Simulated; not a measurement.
Intended: AsF$_{3}$, triplet, at a GFN2-xTB geometry (a higher spin typed on purpose: for a closed-shell molecule this is an excited state), the program with B3LYP/6-31G*.

The input:
Input:
```yaml
crystal:
  periodic: [false, false, false]
  atoms:
    - {symbol: F, position_ang: [-1.75854617, -0.86921053, 0.20925575]}
    - {symbol: As, position_ang: [0.07555063, -0.21534643, 0.07876260]}
    - {symbol: F, position_ang: [1.94209977, 0.34601691, -0.01789853]}
    - {symbol: F, position_ang: [-0.46057259, 1.31279719, -0.48015343]}
basis:
  gaussian:
    orbitals: 6-31G*
hamiltonian:
  xc: b3lpy
magnetization: {spin_polarized: true, initial_magnetization: 2}
```

It wrote (shortened):

```
Error: YAML parse error: error: line 12 column 7: hamiltonian.xc: unknown variant `b3lpy`, expected one of `lda`, `lda-pw`, `pw92`, `pbe`, `pbesol`, `rpbe`, `revpbe`, `blyp`, `pbe0`, `revpbe0`, `b3lyp`, `b3lyp5`, `hse06`, `wpbeh`, `hiss`, `lc_wpbe`, `cam_b3lyp`, `hf`, `r2scan`, `r2scanh`, `r2scan0`, `r2scan50`
  --> <input>:12:7
   |
10 |     orbitals: 6-31G*
11 | hamiltonian:
12 |   xc: b3lpy
   |       ^ hamiltonian.xc: unknown variant `b3lpy`, expected one of `lda`, `lda-pw`, `pw92`, `pbe`, `pbesol`, `rpbe`, `revpbe`, `blyp`, `pbe0`, `revpbe0`, `b3lyp`, `b3lyp5`, `hse06`, `wpbeh`, `hiss`, `lc_wpbe`, `cam_b3lyp`, `hf`, `r2scan`, `r2scanh`, `r2scan0`, `r2scan50`
13 | magnetization: {spin_polarized: true, initial_magnetization: 2}
   |
```

Problem. Why isn't this the intended calculation, and what should change?

Solution. The functional is misspelt as b3lpy. The program stops before any SCF cycle: `Error: YAML parse error: error: line 12 column 7: hamiltonian.xc: unknown variant 'b3lpy', expected one of 'lda', 'lda-pw', 'pw92', 'pbe', 'pbesol', 'rpbe', 'revpbe', 'blyp', 'pbe0', 'revpbe0', 'b3lyp', 'b3lyp5', 'hse06', 'wpbeh', 'hiss', 'lc_wpbe', 'cam_b3lyp`. Mend: type b3lyp.
Input:
```diff
 hamiltonian:
-  xc: b3lpy
+  xc: b3lyp
 magnetization: {spin_polarized: true, initial_magnetization: 2}
```
The mended run converges to -2535.06451 Eh.
